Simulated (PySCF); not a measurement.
**Finite-field polarisability of Ge⁺ (germanium, charge +1)**

[Ar] 3d10 4s2 4p1, 2P determinant. All numbers are calculated (PySCF 2.14, the non-relativistic Hamiltonian (point nucleus), in def2-TZVPPD). Frozen: [Ar] 3d10. Energy changes in a uniform field (μhartree):

| axis | F (au) | HF | MP2 | CCSD | CCSD(T) |
| --- | --- | --- | --- | --- | --- |
| x | 0.0032 | -102.301 | -99.870 | -98.582 | -98.511 |
| x | 0.0064 | -409.234 | -399.510 | -394.360 | -394.076 |
| y | 0.0029 | -99.124 | -97.132 | -96.142 | -96.091 |
| y | 0.0058 | -396.567 | -388.599 | -384.645 | -384.437 |

By symmetry the remaining axis equals x.

Q: Derive α along x at CCSD(T) from the two fields.

A: With ΔE = −αF²/2 − γF⁴/24, α = −(16 ΔE(F) − ΔE(2F))/(6F²) = 19.24 bohr³.

Q: And the mean polarisability at each level?

A: The components xx, yy, zz at CCSD(T) are 19.24, 22.85, 19.24, the third axis being equal by symmetry to one of the two computed. Means: HF 21.18, MP2 20.70, CCSD 20.46, CCSD(T) 20.44 bohr³.
